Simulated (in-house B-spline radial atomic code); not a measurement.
A calculation on Es³⁷⁺: its settings, and results tabulated from the run. Level of theory: Dirac-Hartree-Fock, average of configuration, Fermi nucleus of rms radius 5.85048 fm; calculated with a radial B-spline atomic code at the basis-set limit.

Command:
```bash
python run_scf.py task.json out
```
Settings (nuclear radius in fm, mass in u):
```
Z                99
configuration    [Kr] 4d10 4f14 5s2
hamiltonian      dirac
method           hf
spin_polarised   False
nucleus          fermi
rms_radius       5.85048
atomic_mass      252.08298
speed_of_light   137.035999084
```

Output (hartree, bohr):
```
 radial grid: 59 intervals, B-splines of order 8, outer radius 3.8462 bohr

 iter        energy (Eh)    residual
    1      -33056.832618    7.72e+00
    2      -33252.360975    2.59e+00
    3      -33277.739437    8.85e-01
    4      -33280.665869    2.90e-01
    5      -33280.966723    9.87e-02
    6      -33281.013394    2.51e-03
    7      -33281.013412    1.06e-04
    8      -33281.013412    5.95e-06
    9      -33281.013412    8.83e-08

 total energy                    -33281.01341
 kinetic                           42652.3690
 electron-nucleus                 -84723.5030
 electron-electron                  8790.1206

 first-order corrections (not in the total)
   Gaunt                            54.4777
   retardation                      -5.6551
   frequency dependence             -1.4225
   self-energy                      46.9676
   Uehling                         -13.2115
   Wichmann-Kroll                    0.7598
   recoil                            0.0400

 orbital      occ     eigenvalue          <r>       <r^2>       <1/r>     <1/r^3>       r_max    small
 1s1/2      2.000     -5171.6890    0.0122007 0.000211455     140.534           -    0.007067  1.51e-01
 2s1/2      2.000     -1038.0499    0.0502776  0.00307092     36.1851           -     0.04322  3.63e-02
 2p1/2      2.000     -1004.3754    0.0402936  0.00208129     36.1587           -     0.03018  3.65e-02
 2p3/2      4.000      -800.0663    0.0514777  0.00323333     24.8225     46232.3     0.04002  2.99e-02
 3s1/2      2.000      -304.0563     0.131131   0.0198539     13.0727           -      0.1224  1.26e-02
 3p1/2      2.000      -288.6719     0.122714   0.0177135     12.9758           -      0.1128  1.26e-02
 3p3/2      4.000      -240.0733     0.142532   0.0236582     9.97724     11934.8       0.132  1.07e-02
 3d3/2      4.000      -216.4340     0.122487   0.0176101     9.85971     2132.13       0.101  1.05e-02
 3d5/2      6.000      -207.0680     0.128219   0.0191697     9.30254     1569.56       0.106  1.01e-02
 4s1/2      2.000      -113.2948     0.281126   0.0892793     5.64493           -      0.2705  4.77e-03
 4p1/2      2.000      -106.0933     0.278363   0.0882422     5.53144           -       0.266  4.67e-03
 4p3/2      4.000       -92.5019      0.31334    0.111387     4.54672     3385.38      0.3009  4.00e-03
 4d3/2      4.000       -81.2800      0.30569    0.107342     4.38404     584.867      0.2871  3.79e-03
 4d5/2      6.000       -78.8012     0.315812    0.114316     4.19021     419.616       0.297  3.63e-03
 4f5/2      6.000       -64.1544     0.295229    0.100267     3.96574      110.11      0.2465  3.29e-03
 4f7/2      8.000       -63.4648     0.299944    0.103324     3.89319     102.251      0.2507  3.22e-03
 5s1/2      2.000       -54.5747     0.533267    0.316909     2.80004           -      0.5299  1.98e-03

 Slater integrals (Eh)
   F0(4f5/2,4f5/2)               3.065411
   F2(4f5/2,4f5/2)               1.610034
   F4(4f5/2,4f5/2)               1.047178
   F0(4f5/2,4f7/2)               3.040958
   F2(4f5/2,4f7/2)               1.599726
   F4(4f5/2,4f7/2)               1.041041
   G2(4f5/2,4f7/2)               1.580578
   G4(4f5/2,4f7/2)               1.029147
   G6(4f5/2,4f7/2)               0.752186
   F0(4f5/2,5s1/2)               2.012183
   G3(4f5/2,5s1/2)               0.226304
   F0(4f7/2,4f7/2)               3.017274
   F2(4f7/2,4f7/2)               1.590405
   F4(4f7/2,4f7/2)               1.035685
   F6(4f7/2,4f7/2)               0.757009
   F0(4f7/2,5s1/2)               2.005602
   G3(4f7/2,5s1/2)               0.231946
   F0(5s1/2,5s1/2)               1.678787
```


For the Dirac Hamiltonian the kinetic term is c α·p + (β - 1)c².

Time and hardware: a run of the calculation behind this took 0.84 s of wall time on one thread (processor not recorded).
